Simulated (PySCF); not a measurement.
The aim was a calculation of H₅AlO₂Si (SMILES [OH][AlH][O][SiH3]), singlet, geometry from GFN2-xTB (such geometries of metal compounds can be far from the true shape) with BLYP/6-31G, TDA run with PySCF.

Input for PySCF:
```python
from pyscf import gto, scf, dft, tdscf

mol = gto.M(
    atom='''
Al   -0.460103    0.875159    0.823896
H    -1.806423    0.830487    1.479044
O     0.513347    2.145791    1.178671
H     1.060955    2.887040    1.394370
O    -0.106632   -0.398569   -0.208461
Si    0.190798   -1.651893   -1.209139
H    -0.693870   -2.743262   -0.797334
H     1.601999   -2.010003   -1.052689
H    -0.106218   -1.192602   -2.567763
''',
    basis='6-31g',
    charge=0,
    spin=0,
    verbose=4,
)

mf = dft.RKS(mol)
mf.xc = 'blyp'
mf.kernel()
td = mf.TDA()
td.nstates = 5
td.max_cycle = 1
td.kernel()
td.analyze()
```

Output, abridged:

```
Excited State   1:      6.08198 eV    203.86 nm  f=0.0071
      24 -> 25       -0.24756
      24 -> 26        0.64945
Excited State   2:      6.22112 eV    199.30 nm  f=0.0138
      22 -> 25       -0.17665
      23 -> 26       -0.20356
      24 -> 25        0.60407
      24 -> 26        0.23463
Excited State   3:      6.32490 eV    196.03 nm  f=0.0002
      22 -> 26       -0.10849
      23 -> 25        0.65627
      23 -> 26        0.23150
Excited State   4:      6.44588 eV    192.35 nm  f=0.0448
      22 -> 25        0.24944
      22 -> 26       -0.64362
      24 -> 26       -0.10637
Excited State   5:      6.68872 eV    185.36 nm  f=0.1042
      22 -> 25        0.60281
      22 -> 26        0.23110
      23 -> 26        0.15717
      24 -> 25        0.22402

** Transition electric dipole moments (AU) **
state          X           Y           Z        Dip. S.      Osc.
  1         0.0000     -0.1392      0.1681      0.0476      0.0071
  2         0.2411      0.1651     -0.0699      0.0903      0.0138
  3        -0.0055     -0.0320      0.0222      0.0015      0.0002
  4        -0.1809      0.2789     -0.4162      0.2837      0.0448
  5         0.6987     -0.0768     -0.3768      0.6361      0.1042

** Transition velocity dipole moments (imaginary part, AU) **
state          X           Y           Z        Dip. S.      Osc.
  1        -0.0004     -0.0310      0.0372      0.0023      0.0070
  2         0.0879      0.0750     -0.0082      0.0134      0.0391
  3         0.0087     -0.0178      0.0224      0.0009      0.0026
  4        -0.0402      0.0624     -0.0940      0.0143      0.0403
  5         0.2041     -0.0419     -0.1249      0.0590      0.1600

** Transition magnetic dipole moments (imaginary part, AU) **
state          X           Y           Z
  1        -0.1581     -0.2674      0.0242
  2         0.0360     -0.1374      0.1768
  3         0.0136     -0.1522     -0.0627
  4         0.4363      0.6703      0.2179
  5         0.3287     -0.4334      0.6259
```

Task: What went wrong, and how is it mended?

Result: td.max_cycle is too small. The run doesn't converge: `TD-SCF states [0, 1, 2, 3, 4] not converged.`. Mend: leave the default.
```diff
 td.nstates = 5
-td.max_cycle = 1
 td.kernel()
```
The mended run converges to excitation energies of 6.073, 6.190, 6.306, 6.405 and 6.516 eV, and the oscillator strength of state 5 falls from 0.104 to 0.030. The ground-state SCF converges in both runs, to -685.31678 Eh.
